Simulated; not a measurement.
Species: H26Ge5Si7, SMILES `[SiH3][SiH2][GeH2][SiH2][GeH2][SiH2][GeH2][SiH2][GeH2][SiH2][GeH2][SiH3]` (charge 0, multiplicity 1).

Q: Give a relaxed geometry from PBE-D3(BJ)/def2-SVP.

A: This is not unique; one that fits is the end point of this relaxation, one of several conformers (outside a Z-matrix the atoms follow the SMILES, hydrogens last).
Bonded distances (Å): Si1–Si2 2.352, Si1–H13 1.506, Si1–H14 1.506, Si1–H15 1.505, Si2–Ge3 2.398, Si2–H16 1.508, Si2–H17 1.508, Ge3–Si4 2.396, Ge3–H18 1.555, Ge3–H19 1.555, Si4–Ge5 2.397, Si4–H20 1.508, Si4–H21 1.508, Ge5–Si6 2.397, Ge5–H22 1.555, Ge5–H23 1.555, Si6–Ge7 2.397, Si6–H24 1.507, Si6–H25 1.507, Ge7–Si8 2.397, Ge7–H26 1.556, Ge7–H27 1.556, Si8–Ge9 2.397, Si8–H28 1.508, Si8–H29 1.508, Ge9–Si10 2.396, Ge9–H30 1.555, Ge9–H31 1.555, Si10–Ge11 2.396, Si10–H32 1.508, Si10–H33 1.508, Ge11–Si12 2.395, Ge11–H34 1.555, Ge11–H35 1.555, Si12–H36 1.505, Si12–H37 1.505, Si12–H38 1.505. Angles (°): Si2–Si1–H13 111.6, Si2–Si1–H14 109.5, Si2–Si1–H15 109.5, H13–Si1–H14 108.8, H13–Si1–H15 108.8, H14–Si1–H15 108.6, Si1–Si2–Ge3 110.7, Si1–Si2–H16 110.1, Si1–Si2–H17 110.2, Ge3–Si2–H16 108.9, Ge3–Si2–H17 108.9, H16–Si2–H17 108.0, Si2–Ge3–Si4 112.0, Si2–Ge3–H18 109.4, Si2–Ge3–H19 109.5, Si4–Ge3–H18 109.3, Si4–Ge3–H19 109.3, H18–Ge3–H19 107.2, Ge3–Si4–Ge5 111.7, Ge3–Si4–H20 109.2, Ge3–Si4–H21 109.3, Ge5–Si4–H20 109.3, Ge5–Si4–H21 109.3, H20–Si4–H21 107.9, Si4–Ge5–Si6 112.7, Si4–Ge5–H22 109.2, Si4–Ge5–H23 109.2, Si6–Ge5–H22 109.1, Si6–Ge5–H23 109.3, H22–Ge5–H23 107.2, Ge5–Si6–Ge7 111.1, Ge5–Si6–H24 109.4, Ge5–Si6–H25 109.4, Ge7–Si6–H24 109.5, Ge7–Si6–H25 109.4, H24–Si6–H25 108.0, Si6–Ge7–Si8 112.8, Si6–Ge7–H26 109.0, Si6–Ge7–H27 109.3, Si8–Ge7–H26 109.1, Si8–Ge7–H27 109.2, H26–Ge7–H27 107.2, Ge7–Si8–Ge9 111.2, Ge7–Si8–H28 109.5, Ge7–Si8–H29 109.4, Ge9–Si8–H28 109.2, Ge9–Si8–H29 109.4, H28–Si8–H29 107.9, Si8–Ge9–Si10 112.3, Si8–Ge9–H30 109.3, Si8–Ge9–H31 109.3, Si10–Ge9–H30 109.3, Si10–Ge9–H31 109.3, H30–Ge9–H31 107.2, Ge9–Si10–Ge11 112.1, Ge9–Si10–H32 109.2, Ge9–Si10–H33 109.2, Ge11–Si10–H32 109.3, Ge11–Si10–H33 109.2, H32–Si10–H33 107.8 (the first ones only).
